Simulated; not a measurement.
All-electron atom: the francium ion Fr3+ in [Hg] 6p4.

Calculated with a radial shooting solver on a logarithmic mesh with Libxc functionals: scalar-relativistic Kohn-Sham, SCAN, spin-polarised, spherical densities, finite nucleus; open shells are filled with parallel spins first (spin-orbit coupling, left out, can overturn this in heavy ions); meta-GGA in the generalised Kohn-Sham scheme; Fermi nuclear charge, rms radius 5.6951 fm.

Energy parts (hartree):
part                       energy
total                 -24250.0304
kinetic                27897.0540
electron-nucleus      -60806.5696
Hartree                 9088.0464
exchange-correlation    -428.5612

Orbitals (lengths in bohr, moments of r in powers of bohr; <r^-3> diverges for s and p1/2):
orbital  occ.  eigenvalue (hartree)   <1/r>  <r^-3>
1s up       1             -3728.300   111.3       -
1s down     1             -3728.297   111.3       -
2s up       1             -684.1481   26.23       -
2s down     1             -684.1468   26.23       -
2p up       3             -578.5386   22.51   37610
2p down     3             -578.5365   22.51   37610
3s up       1             -170.0879   9.710       -
3s down     1             -170.0863   9.710       -
3p up       3             -140.1791   8.644    8934
3p down     3             -140.1771   8.644    8934
3d up       5             -111.8628   8.060    1038
3d down     5             -111.8606   8.060    1038
4s up       1             -42.21449   4.206       -
4s down     1             -42.21224   4.206       -
4p up       3             -32.38340   3.751    2272
4p down     3             -32.38144   3.751    2272
4d up       5             -21.67355   3.382   237.9
4d down     5             -21.67071   3.382   238.0
4f up       7             -10.09334   3.018   51.06
4f down     7             -10.08929   3.019   51.07
5s up       1              -9.30120   1.834       -
5s down     1              -9.29974   1.832       -
5p up       3              -6.40244   1.587   481.9
5p down     3              -6.40361   1.586   480.9
5d up       5              -3.17570   1.275   38.50
5d down     5              -3.16822   1.280   38.76
6s up       1              -2.06486  0.7512       -
6s down     1              -1.98442  0.7637       -
6p up       3              -1.40229  0.6183   74.22
6p down     1              -1.32009  0.6147   73.54

The highest occupied level is 6p down at -35.922 eV. Spin moment in Bohr magnetons: 2. The density falls to 0.001 e/bohr^3 at r = 3.75 bohr. For comparison, the ionisation energy in NIST's Atomic Spectra Database is 39 eV (theoretical). In exact Kohn-Sham theory the highest level is minus the ionisation energy, but local and semilocal functionals leave it too shallow, through self-interaction and a potential that decays too fast; potentials with the right tail come closer. The spin density at the nucleus is -19.18 e/bohr^3 (1s -0.92, 2s 0.37, 3s 1.90, 4s 3.02, 5s 10.06, 6s -33.60). Summed over all electrons, <r^2> = 49.93 bohr^2, which gives a Langevin (diamagnetic) susceptibility term of -39.5 x 10^-6 cm^3/mol.

The run behind this needed 0.47 s of wall time on one thread (processor not recorded).
